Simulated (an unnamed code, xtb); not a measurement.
**Ranking isomers of C4H2ClNO3**

5 gas-phase structures of C4H2ClNO3, from a drawn sample of its isomers (lower ones may exist). Each was relaxed with GFN2-xTB; where two conformers were screened, the lower at r2SCAN-D4/def2-SVP//GFN2-xTB is listed:

A. `O=C(O)c1cnc(Cl)o1`, a singlet
B. `O=COc1cnc(Cl)o1`, a singlet
C. `O=C(O)c1coc(Cl)n1`, a singlet
D. `O=Cc1nc(Cl)c(O)o1`, a singlet
E. `O=C(O)c1oncc1Cl`, a singlet

Question: Estimate their order in r2SCAN-D4/def2-SVP//GFN2-xTB energy at these geometries, lowest first.

Answer: Calculated order at r2SCAN-D4/def2-SVP//GFN2-xTB: A (0.0), C (1.0), B (18.6), D (20.3), E (29.3) kcal/mol.

Energies above the lowest of each column, in kcal/mol; the last columns are at r2SCAN-D4/def2-SVP geometries and were run for some of them only (a dash: not run or not comparable):

```tsv
structure	GFN2-xTB	HF/STO-3G	r2SCAN-D4/def2-SVP//GFN2-xTB	r2SCAN-D4/def2-SVP	CCSD(T)/def2-SVP + ΔMP2/def2-TZVPP
A	0.0	0.8	0.0	0.0	0.0
C	1.3	0.0	1.0	1.2	0.4
B	7.1	4.1	18.6	18.4	18.5
D	16.7	11.5	20.3	–	–
E	28.7	15.2	29.3	–	–
```

CCSD(T)/def2-SVP + ΔMP2/def2-TZVPP has A and C within 1 kcal/mol of each other at the bottom, and every level picks one of them. Flexible structures stand in one conformer each, not always the lowest. Frequencies (GFN2-xTB) were run for A, B, C alone. ΔMP2 is the change of the MP2 energy from the smaller to the larger basis.

Over these structures GFN2-xTB departs from r2SCAN-D4/def2-SVP//GFN2-xTB by 3.6 kcal/mol on average once a common shift is removed. The r2SCAN-D4/def2-SVP//GFN2-xTB energy: about 1.6 s on a shared host (unnamed code, xtb 6.7.1).

Hardware used for the timed runs behind this: 4 threads of Arm Neoverse V2. The machines were shared, and the unnamed code was a development build.
